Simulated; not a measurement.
`[CH3][Al@H-]1[SH+][Al@@H-]([CH3])[SH+]1`, relaxed with RKS PBE0-D4/def2-TZVP in the Gaussian-basis code of the program from a PBE-D4/def2-SVP geometry. The force threshold is 0.005 eV/Å; the program also tests the step.

The species carries charge 0 and has multiplicity 1.

Start:

```xyz
16

C    -1.360    0.292    2.435
Al   -1.066    1.324    0.787
S     1.297    1.422    0.335
Al    0.696    0.306   -1.712
C     1.618   -1.429   -1.790
S    -1.606   -0.054   -1.110
H    -0.847   -0.694    2.412
H    -0.985    0.839    3.325
H    -2.441    0.098    2.600
H    -1.626    2.775    0.431
H     1.604    0.280    1.016
H     0.670    1.448   -2.825
H     2.713   -1.298   -1.920
H     1.257   -2.038   -2.645
H     1.464   -2.030   -0.868
H    -1.386   -1.241   -0.472
```

(1) How much energy does the relaxation release, and in how many steps? (Best estimate.)

(2) Which bonds change most? (An estimate is asked.)

(3) Give the relaxed structure. (An estimate is asked.)

Results:

(1) Computed: 5.41 kJ/mol, in 11 steps, 1 of them rejected.

(2) Computed: S3–Al4 from 2.407 to 2.378 Å; Al4–S6 from 2.407 to 2.378 Å; Al2–S6 from 2.407 to 2.378 Å; Al2–S3 from 2.407 to 2.378 Å.

(3) Computed: 
```xyz
16

C    -1.392    0.337    2.452
Al   -1.044    1.288    0.782
S     1.296    1.344    0.366
Al    0.688    0.287   -1.675
C     1.635   -1.412   -1.842
S    -1.574   -0.116   -1.063
H    -0.907   -0.644    2.481
H    -1.028    0.907    3.312
H    -2.464    0.177    2.597
H    -1.571    2.723    0.373
H     1.566    0.201    1.022
H     0.625    1.454   -2.742
H     2.708   -1.251   -1.988
H     1.271   -1.982   -2.702
H     1.516   -2.044   -0.956
H    -1.324   -1.269   -0.417
```

Wall-clock times of runs on this molecule (16 atoms): PBE0-D4/def2-SVP single point, 2.7 s; PBE0-D4/def2-TZVP relaxation, 1.9 min; PBE0-D4/def2-TZVP vibrational analysis, 10 min. They ran on 4 threads of Arm Neoverse V2. The hosts were shared, so the times are rough. The program was a development build.
